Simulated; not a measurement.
Values are calculated unless marked as measured or tabulated.
All-electron atom: Lr21+ in [Hg] 5f2 (the NIST ground configuration). Level of theory: Dirac Kohn-Sham, LDA (Slater exchange, Perdew-Wang correlation), spin-unpolarised, spherical densities, point nucleus; open shells are shared between the two j in proportion to 2j + 1; speed of light set to 171.295 atomic units (1.25 times the physical value, a model run) (a radial shooting solver on a logarithmic mesh with Libxc functionals).

Normalised radial functions P(r) = r R(r) (large component), r in bohr:

| r | 5d3/2 |
|---|---|
| 0.001124 | 0.0001 |
| 0.001487 | 0.0002 |
| 0.001967 | 0.0004 |
| 0.002582 | 0.0008 |
| 0.003417 | 0.0016 |
| 0.004521 | 0.0032 |
| 0.005981 | 0.0063 |
| 0.007851 | 0.0123 |
| 0.01039 | 0.0240 |
| 0.01374 | 0.0462 |
| 0.01804 | 0.0852 |
| 0.02387 | 0.1534 |
| 0.03158 | 0.2602 |
| 0.04179 | 0.4054 |
| 0.05485 | 0.5545 |
| 0.07258 | 0.6349 |
| 0.09603 | 0.5118 |
| 0.1271 | 0.0927 |
| 0.1668 | -0.4915 |
| 0.2207 | -0.8749 |
| 0.292 | -0.5821 |
| 0.3863 | 0.3655 |
| 0.5071 | 1.2617 |
| 0.6709 | 1.4500 |
| 0.8877 | 0.9331 |
| 1.165 | 0.3557 |
| 1.542 | 0.0684 |
| 2.04 | 0.0056 |
| 2.699 | 0.0002 |

5d3/2: eigenvalue -627.97 eV, 2 radial nodes at r = 0.133, 0.351 bohr, <r> = 0.647 bohr, 90 % of the charge inside 0.922 bohr.

Time and hardware: the run behind this took 0.16 s on one thread (processor not recorded).
